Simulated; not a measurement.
Consider the ligand exchange at a B–N bond: `BNBNC` + `N[SiH3]` → `BNBN[SiH3]` + CH₃NH₂.

Gas-phase electronic energies from the program, PBE0-D4/def2-TZVP geometries. CBS: MP2 limit from def2 TZ/QZ plus the TZ coupled-cluster correction, frozen cores. This one scheme is used for every species. Functionals use def2-TZVPP. Each species was taken in one conformer, which may not be the lowest.

**Question.** Is it downhill or uphill in electronic energy at CCSD(T)/CBS, and by how much? (An estimate is asked.)

**Answer.** The program gave: Uphill: ΔE = +0.05 eV.

**Question.** What do these levels give: PBE-D4, r2SCAN-D4, PBE0-D4, r2SCAN, PBE0, HF/def2-TZVPP, MP2/def2-TZVPP, SCS-MP2/def2-TZVPP, HF/def2-QZVPP, MP2/def2-QZVPP, SCS-MP2/def2-QZVPP, HF/CBS(def2)? (Best estimate.)

**Answer.** The program gave: PBE-D4 0.07, r2SCAN-D4 0.07, PBE0-D4 0.05, r2SCAN 0.07, PBE0 0.07, HF/def2-TZVPP 0.04, MP2/def2-TZVPP 0.06, SCS-MP2/def2-TZVPP 0.05, HF/def2-QZVPP 0.04, MP2/def2-QZVPP 0.06, SCS-MP2/def2-QZVPP 0.05, HF/CBS(def2) 0.04 eV.

Largest T1 diagnostic among the species: 0.013.

The D4 term adds −0.03 eV with B3LYP and −0.02 eV with PBE0; it sums over pairs of atoms, weighted by their polarisabilities, and B3LYP, whose exchange is more repulsive, gets the larger term.

B3LYP here is the variant with VWN-RPA as its local correlation; programs differ in this.

Wall-clock times of runs on species here (7 to 13 atoms): PBE0-D4/def2-TZVPP single point (4 runs), 0.6 to 3.9 s each on 2 to 4 threads; CCSD(T)/def2-QZVPP single point, 49 s on 4 threads. They ran on Arm Neoverse V2 or Intel Xeon 6975P-C (where recorded). Some hosts were shared, so the times are rough. The program was a development build.
